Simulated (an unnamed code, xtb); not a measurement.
One start, two levels: Li3O, start arrangement: planar ring, atoms in the order Li-O-Li-Li.

```xyz
4

Li    -0.0834     1.1627    -1.0672
O     -1.5007     0.2723     0.4139
Li     0.0834    -1.1627     1.0672
Li     1.5007    -0.2723    -0.4139
```
Charge 0, spin multiplicity 2.

With GFN2-xTB (xtb) the first stationary point (minimum) lies 65.9 kcal/mol below the start; the atoms rearrange to a network that is planar, 5 bonds (2 Li with 2 neighbours, 1 Li with 3 neighbours, 1 O with 3 neighbours); point group C2v.

### Question
What does r2SCAN0/def2-TZVP, unrestricted in the unnamed code give from the same start?

### Answer
A different structure: the first stationary point (minimum) lies 106.0 kcal/mol below the start; the atoms rearrange to a network that is planar, 6 bonds (3 Li with 3 neighbours, 1 O with 3 neighbours); point group D3h.
Distances (Å): Li1–O2 1.669, Li1–Li3 2.895, Li1–Li4 2.889, O2–Li3 1.669, O2–Li4 1.669, Li3–Li4 2.889; angles (°): O2–Li1–Li3 29.9, O2–Li1–Li4 30.1, Li3–Li1–Li4 59.9, Li1–O2–Li3 120.3, Li1–O2–Li4 119.9, Li3–O2–Li4 119.9, Li1–Li3–O2 29.9, Li1–Li3–Li4 59.9, O2–Li3–Li4 30.1, Li1–Li4–O2 30.1, Li1–Li4–Li3 60.1, O2–Li4–Li3 30.1. The multiplicity was held at 2; other spin states were not compared, and one may lie lower.
GFN2-xTB: This xTB method has no spin polarisation; the multiplicity only sets the occupations.
r2SCAN0: <S²> = 0.75. Bonds are judged by distance (1.2 times the sum of covalent radii, 1.32 for bridging hydrogen, 1.5 where pieces are held stiffly; atoms across a flat four-ring of two O, N, S or halogen bridges, and doubly bridged s-block atoms, are not joined).
